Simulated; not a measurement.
C2H6F2Si can be A, `C[Si](C)(F)F`, or B, `CC(F)(F)[SiH3]`.

Program: an electronic-structure code. Geometries: PBE0-D4/def2-TZVP. ΔE: electronic, gas phase. CCSD(T)/CBS is the MP2 limit (def2-TZVPP, def2-QZVPP) plus CCSD(T) − MP2 in def2-TZVPP, frozen cores. DFT in def2-TZVPP. B3LYP here is the variant with VWN-RPA as its local correlation; programs differ in this.

Which is lower in electronic energy at CCSD(T)/CBS, and by how much? (Estimate.)

Computed: A, by 121.0 kcal/mol.

Give E(B) − E(A) in kcal/mol with B3LYP-D4, HF/def2-TZVPP, MP2/def2-TZVPP, PBE-D4, CCSD/def2-TZVPP, CCSD(T)/def2-SVP, BLYP-D4. (Estimate.)

Computed: B3LYP-D4 116.6, HF/def2-TZVPP 119.7, MP2/def2-TZVPP 124.3, PBE-D4 111.7, CCSD/def2-TZVPP 119.9, CCSD(T)/def2-SVP 103.6, BLYP-D4 113.4. None reverses the order clearly.

Does the order hold for the free energy at 298.15 K (harmonic terms from PBE0-D4)? (Estimate.)

The program gave: Yes: G(B) − G(A) = +117.5 kcal/mol.

Largest T1 diagnostic: 0.012.

From r2SCAN to r2SCAN0 (25 % exact exchange), in def2-TZVPP and without D4, E(B) − E(A) moves by +2.1 kcal/mol. Leaving LDA and LC-ωPBE aside and taking each functional with its dispersion term where it has one, the values, not all of them listed here, spread over 9.3 kcal/mol, from revPBE-D4 to B97M-V. LDA lies −1.0 kcal/mol from PBE without D4.

Wall times of runs on species here (11 atoms): BLYP-D4/def2-TZVPP single point (2 runs), 1.6 to 2.2 s each; PBE0-D4/def2-TZVPP single point (2 runs), 2.6 to 2.9 s each; B97M-V/def2-TZVPP single point (2 runs), 8 to 9.5 s each; CCSD(T)/def2-TZVPP single point (2 runs), 2.7 to 3 min each. They ran on 4 threads of Arm Neoverse V1 or Arm Neoverse V2. The hosts were shared, and the program was a development build.
